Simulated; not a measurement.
Ru2+, 42 electrons, occupied as [Kr] 4d6 (the NIST ground configuration).

All-electron calculation, Dirac Kohn-Sham, BLYP, spin-unpolarised, spherical densities, finite nucleus; open shells fill j = l - 1/2 first; Fermi nuclear charge, rms radius 4.4809 fm. Program: a radial shooting solver on a logarithmic mesh with Libxc functionals.

Energy parts (eV):
| part | energy |
|---|---|
| total | -123297.646 |
| kinetic | 128310.035 |
| electron-nucleus | -297419.538 |
| Hartree | 49448.450 |
| exchange-correlation | -3636.594 |

Orbitals (lengths in bohr, moments of r in powers of bohr):
| orbital | occ. | eigenvalue (eV) | <1/r> | <r> | <r^2> |
|---|---|---|---|---|---|
| 1s1/2 | 2 | -21949.45 | 45.88 | 0.03343 | 0.001509 |
| 2s1/2 | 2 | -3172.497 | 10.49 | 0.1453 | 0.02495 |
| 2p1/2 | 2 | -2933.359 | 10.47 | 0.1236 | 0.01876 |
| 2p3/2 | 4 | -2802.361 | 9.922 | 0.1284 | 0.02011 |
| 3s1/2 | 2 | -575.0292 | 3.624 | 0.4026 | 0.1857 |
| 3p1/2 | 2 | -482.2579 | 3.526 | 0.3957 | 0.1823 |
| 3p3/2 | 4 | -460.0336 | 3.393 | 0.4064 | 0.1921 |
| 3d3/2 | 4 | -295.7062 | 3.216 | 0.3822 | 0.1750 |
| 3d5/2 | 6 | -291.3756 | 3.181 | 0.3856 | 0.1781 |
| 4s1/2 | 2 | -96.2714 | 1.356 | 1.015 | 1.168 |
| 4p1/2 | 2 | -68.5396 | 1.236 | 1.100 | 1.385 |
| 4p3/2 | 4 | -65.0968 | 1.195 | 1.130 | 1.463 |
| 4d3/2 | 4 | -24.2040 | 0.8768 | 1.525 | 2.785 |
| 4d5/2 | 2 | -23.8323 | 0.8668 | 1.541 | 2.846 |

The highest occupied level is 4d5/2 at -23.832 eV. The electron density at the nucleus is 1.101e+05 e/bohr^3. The density falls to 0.001 e/bohr^3 at r = 3.51 bohr. Summed over all electrons, <r^2> = 31.23 bohr^2, which gives a Langevin (diamagnetic) susceptibility term of -24.7 x 10^-6 cm^3/mol.

Run time: the calculation behind this took 0.11 s of wall time on one thread (processor not recorded).
